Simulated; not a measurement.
A short molecular-dynamics run on cyclo-(Cl2SnNMe)2 (C₂H₆Cl₄N₂Sn₂).

```yaml
crystal:
  periodic: [false, false, false]
  atoms:
    - {symbol: Sn, position_ang: [0.278010, 0.153994, 1.476730]}
    - {symbol: Cl, position_ang: [1.562516, -1.424952, 2.653957]}
    - {symbol: Cl, position_ang: [-0.316846, 1.754864, 3.077402]}
    - {symbol: N, position_ang: [-1.243267, -0.536137, 0.298679]}
    - {symbol: C, position_ang: [-2.317129, -1.465441, 0.587924]}
    - {symbol: Sn, position_ang: [-0.343669, -0.045326, -1.469937]}
    - {symbol: Cl, position_ang: [-1.575004, 1.351393, -2.888264]}
    - {symbol: Cl, position_ang: [0.401273, -1.797584, -2.849650]}
    - {symbol: N, position_ang: [1.032319, 0.883893, -0.277441]}
    - {symbol: C, position_ang: [2.337179, 1.431799, -0.590036]}
    - {symbol: H, position_ang: [-2.003988, -2.526619, 0.593869]}
    - {symbol: H, position_ang: [-2.766057, -1.241559, 1.570948]}
    - {symbol: H, position_ang: [-3.128933, -1.358210, -0.151977]}
    - {symbol: H, position_ang: [2.295276, 2.016477, -1.525123]}
    - {symbol: H, position_ang: [2.658430, 2.134931, 0.197610]}
    - {symbol: H, position_ang: [3.129901, 0.668485, -0.704690]}
basis:
  gaussian: {orbitals: def2-SVP}
hamiltonian: {xc: {name: PBE}}
md: {timestep: 0.5 fs, n_steps: 25, ensemble: nvt_nose_hoover, temperature: 1000, initial_velocities: maxwell_boltzmann, seed: 477}
scf: {omitted_lower_state_checks: [starts]}
```

```sh
$ dft run in.yaml --threads 2 --pin off --events-out ev --progress --plain --max-ram 32768MiB --backend cuda --devices 0, --max-vram 18GiB
```

| step | time (fs) | potential energy (eV) | kinetic (eV) | T (K) | conserved (eV) |
| --- | --- | --- | --- | --- | --- |
| 0 | 0.0 | -66863.0533 | 1.8096 | 1000 | -66861.2437 |
| 1 | 0.5 | -66863.0315 | 1.7881 | 988 | -66861.2435 |
| 2 | 1.0 | -66862.9804 | 1.7374 | 960 | -66861.2430 |
| 3 | 1.5 | -66862.9072 | 1.6648 | 920 | -66861.2424 |
| 4 | 2.0 | -66862.8209 | 1.5791 | 873 | -66861.2419 |
| 5 | 2.5 | -66862.7298 | 1.4882 | 822 | -66861.2416 |
| 6 | 3.0 | -66862.6393 | 1.3979 | 772 | -66861.2414 |
| 7 | 3.5 | -66862.5522 | 1.3110 | 724 | -66861.2414 |
| 8 | 4.0 | -66862.4697 | 1.2286 | 679 | -66861.2413 |
| 9 | 4.5 | -66862.3926 | 1.1517 | 636 | -66861.2412 |
| 10 | 5.0 | -66862.3229 | 1.0823 | 598 | -66861.2410 |
| 11 | 5.5 | -66862.2636 | 1.0233 | 565 | -66861.2407 |
| 12 | 6.0 | -66862.2181 | 0.9781 | 541 | -66861.2405 |
| 13 | 6.5 | -66862.1895 | 0.9498 | 525 | -66861.2404 |
| 14 | 7.0 | -66862.1798 | 0.9403 | 520 | -66861.2404 |
| 15 | 7.5 | -66862.1899 | 0.9505 | 525 | -66861.2404 |
| 16 | 8.0 | -66862.2188 | 0.9795 | 541 | -66861.2406 |
| 17 | 8.5 | -66862.2641 | 1.0248 | 566 | -66861.2408 |
| 18 | 9.0 | -66862.3215 | 1.0821 | 598 | -66861.2412 |
| 19 | 9.5 | -66862.3849 | 1.1453 | 633 | -66861.2417 |
| 20 | 10.0 | -66862.4466 | 1.2068 | 667 | -66861.2422 |
| 21 | 10.5 | -66862.4986 | 1.2588 | 696 | -66861.2427 |
| 22 | 11.0 | -66862.5336 | 1.2939 | 715 | -66861.2430 |
| 23 | 11.5 | -66862.5470 | 1.3077 | 723 | -66861.2430 |
| 24 | 12.0 | -66862.5376 | 1.2989 | 718 | -66861.2429 |
| 25 | 12.5 | -66862.5079 | 1.2701 | 702 | -66861.2425 |

Velocities are drawn at the set temperature; a run this short doesn't reach equilibrium.

In the def2 sets Sn takes a core potential; there is no spin–orbit coupling.

Frames (Å, forces in eV/Å):

```xyz
16
time=0.0 fs
Sn    0.278    0.154    1.477    0.057   -0.025    0.165
Cl    1.563   -1.425    2.654    0.158   -0.193    0.148
Cl   -0.317    1.755    3.077   -0.076    0.199    0.193
N    -1.243   -0.536    0.299   -0.304   -0.080    0.070
C    -2.317   -1.465    0.588    0.161    0.102   -0.041
Sn   -0.344   -0.045   -1.470   -0.013   -0.048   -0.170
Cl   -1.575    1.351   -2.888   -0.152    0.175   -0.170
Cl    0.401   -1.798   -2.850    0.090   -0.215   -0.173
N     1.032    0.884   -0.277    0.206    0.240   -0.060
C     2.337    1.432   -0.590   -0.162   -0.099    0.041
H    -2.004   -2.527    0.594    0.043   -0.252    0.008
H    -2.766   -1.242    1.571   -0.111    0.039    0.225
H    -3.129   -1.358   -0.152   -0.194    0.012   -0.164
H     2.295    2.016   -1.525    0.006    0.136   -0.214
H     2.658    2.135    0.198    0.088    0.162    0.175
H     3.130    0.668   -0.705    0.202   -0.152   -0.032
16
time=0.5 fs
Sn    0.277    0.154    1.477    0.053    0.019    0.144
Cl    1.561   -1.422    2.650    0.188   -0.239    0.182
Cl   -0.314    1.755    3.077   -0.086    0.200    0.198
N    -1.239   -0.534    0.291   -0.510   -0.282    0.281
C    -2.313   -1.471    0.587    0.242    0.351   -0.201
Sn   -0.344   -0.047   -1.468    0.057    0.099   -0.301
Cl   -1.575    1.354   -2.892   -0.114    0.132   -0.127
Cl    0.398   -1.798   -2.847    0.100   -0.239   -0.191
N     1.035    0.885   -0.273    0.122    0.210   -0.110
C     2.334    1.434   -0.589    0.190   -0.106    0.571
H    -2.012   -2.529    0.558    0.208   -0.406    0.221
H    -2.764   -1.234    1.568   -0.090   -0.080    0.158
H    -3.113   -1.384   -0.163   -0.352    0.184   -0.206
H     2.298    2.021   -1.507   -0.063    0.345   -0.618
H     2.676    2.142    0.198   -0.074   -0.030    0.038
H     3.135    0.677   -0.707    0.129   -0.157   -0.040
16
time=1.5 fs
Sn    0.276    0.153    1.478    0.039    0.110    0.100
Cl    1.558   -1.417    2.642    0.247   -0.334    0.251
Cl   -0.308    1.756    3.078   -0.105    0.203    0.209
N    -1.232   -0.529    0.274   -0.914   -0.669    0.723
C    -2.306   -1.482    0.586    0.345    0.683   -0.548
Sn   -0.343   -0.049   -1.465    0.206    0.393   -0.586
Cl   -1.575    1.359   -2.899   -0.040    0.049   -0.042
Cl    0.392   -1.798   -2.841    0.120   -0.288   -0.225
N     1.040    0.888   -0.263   -0.048    0.146   -0.206
C     2.327    1.437   -0.586    0.904   -0.121    1.429
H    -2.027   -2.538    0.488    0.481   -0.557    0.626
H    -2.760   -1.221    1.564   -0.037   -0.316   -0.009
H    -3.083   -1.433   -0.186   -0.579    0.513   -0.206
H     2.302    2.034   -1.475   -0.182    0.698   -1.273
H     2.712    2.155    0.200   -0.391   -0.372   -0.191
H     3.147    0.692   -0.713   -0.046   -0.137   -0.051
16
time=2.5 fs
Sn    0.275    0.152    1.479    0.016    0.202    0.055
Cl    1.555   -1.411    2.634    0.309   -0.431    0.321
Cl   -0.303    1.756    3.078   -0.125    0.206    0.220
N    -1.224   -0.525    0.259   -1.292   -1.021    1.181
C    -2.298   -1.492    0.585    0.375    0.730   -1.012
Sn   -0.343   -0.051   -1.462    0.365    0.681   -0.897
Cl   -1.575    1.363   -2.906    0.031   -0.030    0.039
Cl    0.387   -1.799   -2.836    0.139   -0.336   -0.260
N     1.046    0.890   -0.253   -0.217    0.080   -0.294
C     2.321    1.441   -0.583    1.534    0.020    1.702
H    -2.038   -2.551    0.424    0.649   -0.446    1.000
H    -2.757   -1.210    1.559    0.011   -0.522   -0.164
H    -3.059   -1.477   -0.211   -0.651    0.797   -0.064
H     2.305    2.053   -1.456   -0.266    0.773   -1.461
H     2.743    2.165    0.199   -0.651   -0.597   -0.303
H     3.157    0.707   -0.718   -0.227   -0.105   -0.062
16
time=3.5 fs
Sn    0.273    0.151    1.480   -0.021    0.295    0.007
Cl    1.552   -1.406    2.627    0.374   -0.532    0.392
Cl   -0.297    1.757    3.078   -0.144    0.209    0.232
N    -1.218   -0.521    0.244   -1.630   -1.325    1.646
C    -2.290   -1.502    0.583    0.350    0.551   -1.600
Sn   -0.343   -0.054   -1.459    0.529    0.960   -1.220
Cl   -1.575    1.368   -2.913    0.098   -0.105    0.117
Cl    0.381   -1.799   -2.830    0.159   -0.385   -0.296
N     1.051    0.893   -0.244   -0.379    0.010   -0.376
C     2.317    1.444   -0.578    1.999    0.401    1.303
H    -2.042   -2.569    0.369    0.720   -0.141    1.332
H    -2.754   -1.204    1.553    0.038   -0.671   -0.259
H    -3.042   -1.514   -0.236   -0.589    1.010    0.191
H     2.305    2.079   -1.450   -0.314    0.483   -1.107
H     2.768    2.169    0.196   -0.819   -0.674   -0.282
H     3.166    0.720   -0.725   -0.372   -0.088   -0.081
16
time=4.0 fs
Sn    0.273    0.151    1.480   -0.045    0.341   -0.018
Cl    1.550   -1.403    2.623    0.407   -0.583    0.428
Cl   -0.295    1.757    3.079   -0.153    0.211    0.238
N    -1.216   -0.520    0.237   -1.779   -1.457    1.875
C    -2.286   -1.506    0.581    0.327    0.422   -1.913
Sn   -0.343   -0.055   -1.458    0.612    1.095   -1.382
Cl   -1.575    1.371   -2.916    0.130   -0.141    0.155
Cl    0.378   -1.800   -2.828    0.169   -0.409   -0.314
N     1.054    0.895   -0.239   -0.455   -0.024   -0.414
C     2.315    1.446   -0.575    2.152    0.644    0.926
H    -2.042   -2.579    0.347    0.729    0.038    1.472
H    -2.752   -1.204    1.549    0.041   -0.719   -0.275
H    -3.035   -1.528   -0.249   -0.526    1.085    0.336
H     2.304    2.095   -1.452   -0.326    0.243   -0.796
H     2.778    2.168    0.194   -0.862   -0.657   -0.223
H     3.169    0.726   -0.728   -0.422   -0.090   -0.093
16
time=5.0 fs
Sn    0.271    0.150    1.481   -0.103    0.435   -0.073
Cl    1.548   -1.398    2.616    0.474   -0.686    0.500
Cl   -0.289    1.758    3.079   -0.170    0.215    0.250
N    -1.211   -0.518    0.224   -2.031   -1.676    2.316
C    -2.277   -1.515    0.577    0.281    0.174   -2.495
Sn   -0.343   -0.057   -1.455    0.774    1.353   -1.696
Cl   -1.575    1.375   -2.923    0.190   -0.209    0.228
Cl    0.372   -1.800   -2.823    0.190   -0.456   -0.350
N     1.058    0.897   -0.230   -0.591   -0.091   -0.492
C     2.313    1.451   -0.569    2.276    1.087    0.038
H    -2.036   -2.597    0.312    0.711    0.368    1.672
H    -2.749   -1.208    1.539    0.031   -0.762   -0.243
H    -3.025   -1.550   -0.270   -0.377    1.165    0.607
H     2.300    2.126   -1.459   -0.327   -0.281   -0.117
H     2.791    2.163    0.187   -0.859   -0.514   -0.018
H     3.173    0.738   -0.736   -0.469   -0.121   -0.125
16
time=6.0 fs
Sn    0.270    0.149    1.482   -0.175    0.526   -0.136
Cl    1.545   -1.393    2.608    0.544   -0.791    0.572
Cl   -0.284    1.758    3.080   -0.185    0.221    0.263
N    -1.208   -0.517    0.213   -2.210   -1.831    2.713
C    -2.268   -1.524    0.570    0.247    0.012   -2.917
Sn   -0.343   -0.059   -1.452    0.923    1.592   -1.982
Cl   -1.574    1.380   -2.930    0.247   -0.272    0.297
Cl    0.367   -1.801   -2.817    0.210   -0.504   -0.387
N     1.063    0.900   -0.221   -0.697   -0.149   -0.573
C     2.312    1.456   -0.562    2.143    1.327   -0.817
H    -2.023   -2.612    0.294    0.662    0.592    1.743
H    -2.744   -1.219    1.527    0.005   -0.740   -0.140
H    -3.019   -1.561   -0.286   -0.241    1.148    0.793
H     2.292    2.155   -1.468   -0.300   -0.709    0.444
H     2.796    2.153    0.180   -0.734   -0.245    0.289
H     3.171    0.749   -0.745   -0.441   -0.179   -0.162
16
time=7.0 fs
Sn    0.268    0.149    1.483   -0.258    0.615   -0.206
Cl    1.543   -1.388    2.601    0.615   -0.895    0.645
Cl   -0.278    1.759    3.080   -0.198    0.226    0.276
N    -1.207   -0.517    0.203   -2.307   -1.916    3.044
C    -2.259   -1.533    0.562    0.223   -0.012   -3.087
Sn   -0.342   -0.061   -1.450    1.052    1.809   -2.219
Cl   -1.574    1.385   -2.937    0.298   -0.330    0.360
Cl    0.361   -1.802   -2.812    0.232   -0.550   -0.425
N     1.067    0.903   -0.213   -0.770   -0.198   -0.661
C     2.314    1.462   -0.557    1.788    1.311   -1.501
H    -2.004   -2.621    0.292    0.600    0.669    1.673
H    -2.740   -1.238    1.513   -0.020   -0.666    0.000
H    -3.015   -1.560   -0.295   -0.150    1.040    0.853
H     2.282    2.177   -1.473   -0.250   -0.954    0.790
H     2.794    2.141    0.176   -0.507    0.103    0.653
H     3.166    0.758   -0.755   -0.348   -0.251   -0.195
16
time=8.0 fs
Sn    0.267    0.148    1.483   -0.351    0.698   -0.280
Cl    1.540   -1.384    2.594    0.687   -0.998    0.716
Cl   -0.273    1.760    3.081   -0.209    0.232    0.288
N    -1.207   -0.518    0.196   -2.313   -1.923    3.288
C    -2.250   -1.542    0.550    0.194    0.118   -2.947
Sn   -0.342   -0.063   -1.448    1.150    2.002   -2.395
Cl   -1.574    1.389   -2.943    0.345   -0.383    0.419
Cl    0.355   -1.803   -2.807    0.254   -0.596   -0.464
N     1.070    0.905   -0.205   -0.812   -0.237   -0.756
C     2.316    1.469   -0.552    1.310    1.100   -1.917
H    -1.979   -2.625    0.306    0.536    0.584    1.468
H    -2.736   -1.263    1.499   -0.026   -0.559    0.132
H    -3.012   -1.550   -0.295   -0.119    0.851    0.773
H     2.269    2.190   -1.470   -0.188   -1.002    0.908
H     2.788    2.129    0.179   -0.243    0.427    0.976
H     3.157    0.765   -0.767   -0.215   -0.312   -0.209
16
time=8.5 fs
Sn    0.266    0.148    1.484   -0.400    0.737   -0.319
Cl    1.539   -1.382    2.591    0.723   -1.049    0.751
Cl   -0.270    1.761    3.081   -0.213    0.235    0.294
N    -1.207   -0.520    0.193   -2.280   -1.897    3.372
C    -2.246   -1.547    0.544    0.173    0.237   -2.754
Sn   -0.341   -0.064   -1.447    1.185    2.087   -2.456
Cl   -1.574    1.392   -2.947    0.366   -0.408    0.447
Cl    0.353   -1.804   -2.805    0.264   -0.619   -0.483
N     1.072    0.906   -0.202   -0.823   -0.254   -0.806
C     2.318    1.473   -0.551    1.073    0.958   -1.986
H    -1.964   -2.624    0.318    0.506    0.483    1.321
H    -2.735   -1.277    1.493   -0.017   -0.498    0.180
H    -3.011   -1.542   -0.292   -0.129    0.731    0.682
H     2.262    2.193   -1.465   -0.156   -0.953    0.883
H     2.783    2.125    0.183   -0.127    0.537    1.077
H     3.152    0.767   -0.774   -0.144   -0.330   -0.206
16
time=9.5 fs
Sn    0.265    0.147    1.484   -0.501    0.809   -0.394
Cl    1.537   -1.378    2.584    0.794   -1.148    0.820
Cl   -0.265    1.762    3.082   -0.221    0.241    0.304
N    -1.210   -0.523    0.189   -2.144   -1.778    3.459
C    -2.236   -1.555    0.529    0.109    0.544   -2.143
Sn   -0.341   -0.065   -1.445    1.224    2.236   -2.521
Cl   -1.573    1.396   -2.953    0.405   -0.454    0.498
Cl    0.347   -1.805   -2.800    0.286   -0.663   -0.521
N     1.074    0.908   -0.195   -0.829   -0.280   -0.909
C     2.322    1.481   -0.549    0.687    0.651   -1.761
H    -1.932   -2.620    0.352    0.449    0.194    0.960
H    -2.731   -1.310    1.482    0.028   -0.363    0.226
H    -3.011   -1.520   -0.282   -0.194    0.455    0.416
H     2.246    2.192   -1.450   -0.099   -0.704    0.664
H     2.774    2.120    0.200    0.017    0.586    1.074
H     3.140    0.769   -0.789   -0.012   -0.327   -0.173
16
time=10.5 fs
Sn    0.263    0.147    1.485   -0.604    0.872   -0.462
Cl    1.535   -1.374    2.577    0.864   -1.242    0.885
Cl   -0.260    1.763    3.083   -0.226    0.248    0.313
N    -1.214   -0.528    0.187   -1.913   -1.569    3.434
C    -2.227   -1.564    0.513    0.022    0.830   -1.322
Sn   -0.340   -0.067   -1.443    1.218    2.354   -2.512
Cl   -1.573    1.400   -2.960    0.440   -0.496    0.546
Cl    0.342   -1.807   -2.796    0.306   -0.705   -0.557
N     1.076    0.910   -0.188   -0.813   -0.297   -1.013
C     2.327    1.490   -0.548    0.474    0.318   -1.030
H    -1.895   -2.613    0.395    0.379   -0.123    0.552
H    -2.727   -1.346    1.472    0.100   -0.213    0.199
H    -3.012   -1.495   -0.269   -0.293    0.149    0.088
H     2.230    2.184   -1.428   -0.065   -0.261    0.221
H     2.765    2.121    0.227    0.028    0.397    0.764
H     3.129    0.768   -0.806    0.083   -0.260   -0.104
16
time=11.5 fs
Sn    0.262    0.146    1.486   -0.707    0.926   -0.521
Cl    1.534   -1.371    2.571    0.931   -1.330    0.945
Cl   -0.255    1.764    3.084   -0.228    0.254    0.319
N    -1.219   -0.534    0.188   -1.597   -1.267    3.298
C    -2.217   -1.571    0.496   -0.079    0.927   -0.435
Sn   -0.339   -0.068   -1.441    1.169    2.439   -2.435
Cl   -1.572    1.404   -2.966    0.471   -0.535    0.589
Cl    0.337   -1.809   -2.791    0.324   -0.744   -0.590
N     1.078    0.912   -0.183   -0.774   -0.305   -1.112
C     2.332    1.499   -0.548    0.399   -0.086    0.053
H    -1.855   -2.608    0.444    0.258   -0.330    0.139
H    -2.722   -1.384    1.465    0.177   -0.049    0.120
H    -3.016   -1.467   -0.254   -0.374   -0.162   -0.221
H     2.213    2.175   -1.405   -0.061    0.321   -0.379
H     2.755    2.125    0.261   -0.039    0.072    0.239
H     3.118    0.765   -0.824    0.131   -0.131   -0.009
16
time=12.5 fs
Sn    0.260    0.146    1.487   -0.807    0.973   -0.565
Cl    1.532   -1.368    2.565    0.994   -1.411    0.999
Cl   -0.250    1.765    3.085   -0.230    0.260    0.325
N    -1.225   -0.541    0.191   -1.206   -0.877    3.060
C    -2.208   -1.578    0.478   -0.197    0.728    0.387
Sn   -0.339   -0.069   -1.440    1.082    2.493   -2.301
Cl   -1.571    1.408   -2.972    0.499   -0.570    0.631
Cl    0.331   -1.811   -2.787    0.341   -0.779   -0.620
N     1.079    0.914   -0.178   -0.716   -0.303   -1.202
C     2.338    1.508   -0.548    0.358   -0.514    1.123
H    -1.812   -2.606    0.494    0.055   -0.330   -0.260
H    -2.715   -1.422    1.459    0.234    0.124    0.021
H    -3.024   -1.441   -0.241   -0.370   -0.458   -0.430
H     2.196    2.168   -1.385   -0.073    0.873   -0.938
H     2.746    2.130    0.297   -0.102   -0.246   -0.327
H     3.108    0.760   -0.842    0.139    0.038    0.098
```

Run time 79 s (2 threads of AMD EPYC 7R13 on a shared host and a share (18 GiB) of an NVIDIA H100 80GB HBM3), peak host memory 0.88 GiB.
